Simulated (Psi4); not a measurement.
C3H11AlO, triplet, geometry from GFN2-xTB (such geometries of metal compounds can be far from the true shape) (a higher spin typed on purpose: for a closed-shell molecule this is an excited state). Base run: Psi4 with MP2/STO-3G.

Here is a job for Psi4.
```
memory 2 GB

molecule mol {
0 3
Al    0.058149   -0.688594   -0.144832
C     1.270967    0.878045   -1.064865
H     2.330773    0.747483   -0.896085
H     0.947658    1.858684   -0.730408
H     1.032544    0.738046   -2.111705
C     1.499795   -0.217814    1.471345
H     1.717035    0.808340    1.762916
H     2.420585   -0.721530    1.191382
H     1.041167   -0.752127    2.303607
C    -1.490032   -0.300498   -1.496626
H    -1.759232    0.740690   -1.720394
H    -2.411210   -0.809938   -1.187494
H    -1.201686   -0.755218   -2.449185
O    -1.199801    0.406479    1.193259
H    -1.971861    0.759030    0.741048
H    -0.987683    0.928024    1.973936
}

set {
  basis sto-3g
  reference uhf
}

energy('mp2')
print_variables()
```

The base run was repeated with changes; each row names its change, and settings that it needs were set with it.

```
change                         ΔE vs base (eV)  SCF-reference <S^2>  SCF cycles
-----------------------------  ---------------  -------------------  ----------
base                                      0.00                2.056          16
charge = 0; multiplicity = 7             21.96               12.044          22
charge = 1; multiplicity = 4              4.71                3.821          16
charge = 0; multiplicity = 5              9.43                6.047          17
charge = 1; multiplicity = 2              1.39                0.914          19
charge = 0; multiplicity = 1             -1.84                0.000          12
charge = -1; multiplicity = 2             3.49                0.758          14
charge = 2; multiplicity = 3             13.56                2.210          16
```

Open shells are given as the SCF converged; they aren't shown to be the lowest states, and a large step between rows can be another state.

All states are at the same geometry, so the differences are vertical. Another spin state of an ion may lie lower. Anions depend strongly on diffuse functions, and one that lies above the neutral species isn't bound at this level. A row whose <S^2> is well above S(S+1) is a mixture of spin states.
